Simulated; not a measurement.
Four-centre ligand exchange

Start structure (CH7GaO2, singlet), relaxed at PBE0-D4/def2-TZVP:

```
11
angstrom
Ga -0.6064 1.2588 -0.4574
H 0.6341 1.9870 -1.0254
O -1.6788 0.1553 -1.3688
O -1.1599 1.5187 1.2130
H 1.9569 -0.6309 -0.1027
C 1.2368 -1.1873 0.4987
H -1.4268 0.0143 -2.2830
H -1.9585 1.0258 1.4162
H 0.3930 -1.4990 -0.1195
H 0.8856 -0.5684 1.3259
H 1.7239 -2.0744 0.9031
```

The step: GaH₃O₂ ([OH][GaH][OH]) + CH₄ → CH₅GaO₂ ([CH3][Ga]([OH])[OH]) + H₂; bonds formed: Ga1–C6, H2–H5; bonds broken: Ga1–H2, H5–C6. Computed with an electronic-structure code (basis: def2-TZVPP and def2-QZVPP); correlated methods freeze the cores. Filled d shells of the heavier atoms are correlated. The def2 sets are not built for correlating such inner shells, so the correlated values are less sure here. Extrapolation: Hartree–Fock as exp(−7.88 √X), correlation as X^−2.97. Energies below are by CCSD(T) at an estimated basis limit (MP2 extrapolated from triple and quadruple zeta, plus CCSD(T) − MP2 in triple zeta).

(1) What are the electronic barrier and the energy of the step, from the start structure to the end structure? (An estimate is asked for; the value comes from the calculation.)

T1 diagnostic: at most 0.014.

Results:

(1) By the calculation: Barrier 56.24 kcal/mol; step energy 7.06 kcal/mol (uphill); reverse barrier, their difference, 49.18 kcal/mol. Barrier and step energy count from the start structure, the reverse barrier from the end structure.

The saddle point: One imaginary mode of 1566i cm⁻¹.
```json
{"pair": "Ga1–C6", "start (Å)": "3.21", "saddle (Å)": "2.14", "end (Å)": "1.95"}
{"pair": "H2–H5", "start (Å)": "3.07", "saddle (Å)": "1.10", "end (Å)": "0.75"}
{"pair": "Ga1–H2", "start (Å)": "1.55", "saddle (Å)": "1.78", "end (Å)": "2.87"}
{"pair": "H5–C6", "start (Å)": "1.09", "saddle (Å)": "1.50", "end (Å)": "3.63"}
```

Zero-point energy (harmonic, PBE0-D4): ZPE is 50.13 kcal/mol at the start and 47.55 kcal/mol at the saddle, so the barrier goes from 56.24 to 53.66 kcal/mol.

Labels in which every atom is bracketed show which atoms are joined, not bond orders.

For scale, one of the runs: CCSD(T)/def2-TZVPP, 239 basis functions, launched by `dft run in.yaml --threads 8 --pin off --events-out ev --progress --plain --max-ram 19148MiB`. The run took 22 s on 8 CPU threads of an Intel Xeon 6975P-C (shared host), with 5.3 GiB of host memory at its peak.
